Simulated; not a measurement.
Reaction (redistribution): `BC=O` + `[OH][Ga]([SH])[O][SiH3]` → `O=CBO[SiH3]` + `[OH][GaH][SH]`

Program: an electronic-structure code. Geometries: PBE0-D4/def2-TZVP. ΔE: electronic, gas phase. CCSD(T)/CBS is the MP2 limit (def2-TZVPP, def2-QZVPP) plus CCSD(T) − MP2 in def2-TZVPP, frozen cores. Functionals use def2-TZVPP. For Ga outer-core shells are correlated without core-valence functions, which leaves a few kJ/mol of doubt a bond. Scalar relativity is left out up to krypton. One conformer a species, not always the lowest.

Task: Is it downhill or uphill in electronic energy at CCSD(T)/CBS, and by how much? (Estimate.)

Result: Computed: Downhill: ΔE = -18.9 kcal/mol.

Task: What do these levels give: LDA (SPW92), PBE0-D4, r2SCAN0, HF/def2-TZVPP, MP2/def2-QZVPP, HF/CBS(def2)? (An estimate is asked.)

Result: Computed: LDA (SPW92) -21.6, PBE0-D4 -19.7, r2SCAN0 -19.3, HF/def2-TZVPP -20.1, MP2/def2-QZVPP -17.6, HF/CBS(def2) -20.1 kcal/mol.

Task: What do rigid-rotor, harmonic-oscillator terms from PBE0-D4/def2-TZVP frequencies (298.15 K, 1 bar) make of the CCSD(T)/CBS value? (Best estimate.)

Result: the program gave: ΔZPE = +0.8 kcal/mol, ΔH = -19.0 kcal/mol, ΔS = -34 J/(mol·K), ΔG = -16.6 kcal/mol.

Largest T1 diagnostic among the species: 0.021, so the coupled-cluster value is less sure than usual.

At CCSD(T), def2-SVP lies −3.4 kcal/mol from the extrapolated value and def2-TZVPP +0.6 kcal/mol. Leaving LDA and LC-ωPBE aside and taking each functional with its dispersion term where it has one, the values, not all of them listed here, spread over 3.1 kcal/mol, from ωB97M-V to r2SCAN-D4. LDA lies −3.1 kcal/mol from PBE without D4.

Wall-clock times of runs on species here (6 to 10 atoms): PBE0-D4/def2-TZVPP single point (4 runs), 1.1 to 4.5 s each; r2SCAN-D4/def2-TZVPP single point (4 runs), 2 to 7 s each; MP2/def2-QZVPP single point (4 runs), 5.5 to 29 s each; PBE0-D4/def2-TZVP vibrational analysis (4 runs), 29 s to 3 min each. They ran on 2 to 4 threads of Arm Neoverse V1 (where recorded). Some hosts were shared, and the program was a development build.
